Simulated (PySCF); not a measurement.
Input for PySCF:
```python
from pyscf import gto, scf, dft
from pyscf.prop import polarizability

mol = gto.M(
    atom='''
Si    1.63814436    0.79192738    0.10534866
C     0.00173117    0.53098151   -0.82930121
B    -0.95554089   -0.47346181   -0.04296737
O    -0.89302624   -1.81608902   -0.21239143
O    -1.85281255   -0.05020121    0.87938840
H     2.47594363    1.71773969   -0.66450303
H     1.37667622    1.36602445    1.42851024
H     2.34281257   -0.48539901    0.25117412
H     0.23339421    0.15538768   -1.82708742
H    -0.47301703    1.50324838   -0.96922015
H    -0.25610341   -2.12647218   -0.85287114
H    -1.89969942    0.89422930    1.01378428
''',
    basis='6-31g',
    verbose=4,
)

mf = dft.RKS(mol)
mf.xc = 'camb3lyp'
mf.kernel()
alpha = mf.Polarizability().polarizability()[2, 2]
print('alpha_zz =', alpha)
```

Question: What does this run give for the HOMO energy, total energy, number of basis functions, Mulliken (on the basis functions themselves) charges in atom order, HOMO-LUMO gap?

Answer: 
The HOMO energy is -9.73 eV and the total energy is -506.9964 Eh. The number of basis functions comes out as 63, the Mulliken (on the basis functions themselves) charges in atom order is Si1 0.55, C2 -0.80, B3 0.66, O4 -0.58, O5 -0.58, H6 -0.11, H7 -0.11, H8 -0.11, H9 0.16, H10 0.16, H11 0.37, H12 0.37 and the HOMO-LUMO gap is 11.50 eV.

Question: Roughly what does it cost on one core?

Answer: about 50 core-seconds (a rough figure).
